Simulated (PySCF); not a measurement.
Whose spectrum? (photoresist piece)

All values: TDA wB97X-D/6-31G*, gas phase, PySCF SCF with an in-house response code, fitting set def2-universal-JFIT up to Ne and JKFIT beyond, grid level 1 (kernel 0), vertical, one conformer each, geometries GFN2-xTB; core orbitals frozen in the response, virtual orbitals above 1.5 Eh left out. The lowest 6 singlets were sought, and the brightest is taken among them. The runs took 4 to 50 CPU minutes each on shared server CPUs.

One system has its HOMO at -8.37 eV, its LUMO at 1.52 eV and these singlet states:

```
state    eV      f
   S1  5.64  0.002
   S2  5.64  0.004
   S3  5.66  0.001
   S4  6.49  0.028
   S5  6.54  0.017
   S6  6.57  0.005
```

(1) Which is it?
A. CO[C@@H]1O[C@H](O[C@H]2O[C@@H](O[C@@H]3O[C@@H](O[C@@H]4O[C@H](C)c5ccccc54)c4ccccc43)c3ccccc32)c2ccccc21 (C34H30O8)
B. CO[C@H]1O[C@@H](O[C@@H]2O[C@H](C)c3ccccc32)c2ccccc21 (C18H18O4)
C. CO[C@H]1O[C@@H](O[C@H]2O[C@@H](O[C@@H]3O[C@@H](C)c4ccccc43)c3ccccc32)c2ccccc21 (C26H24O6)

(2) How do the candidates compare?

Results:

(1) C.

(2) 
```csv
system,HOMO / eV,LUMO / eV,S1 / eV,f(S1),brightest state sought / eV
CO[C@@H]1O[C@H](O[C@H]2O[C@@H](O[C@@H]3O[C@@H](O[C@@H]4O[C@H](C)c5ccccc54)c4ccccc43)c3ccccc32)c2ccccc21,-8.59,1.53,5.63,0.008,6.48
CO[C@H]1O[C@@H](O[C@@H]2O[C@H](C)c3ccccc32)c2ccccc21,-8.60,1.64,5.64,0.008,7.25
CO[C@H]1O[C@@H](O[C@H]2O[C@@H](O[C@@H]3O[C@@H](C)c4ccccc43)c3ccccc32)c2ccccc21,-8.37,1.52,5.64,0.002,6.49
```

Hardware used for the timed run behind this: 4 threads of Arm Neoverse N1. The host was shared with other jobs.
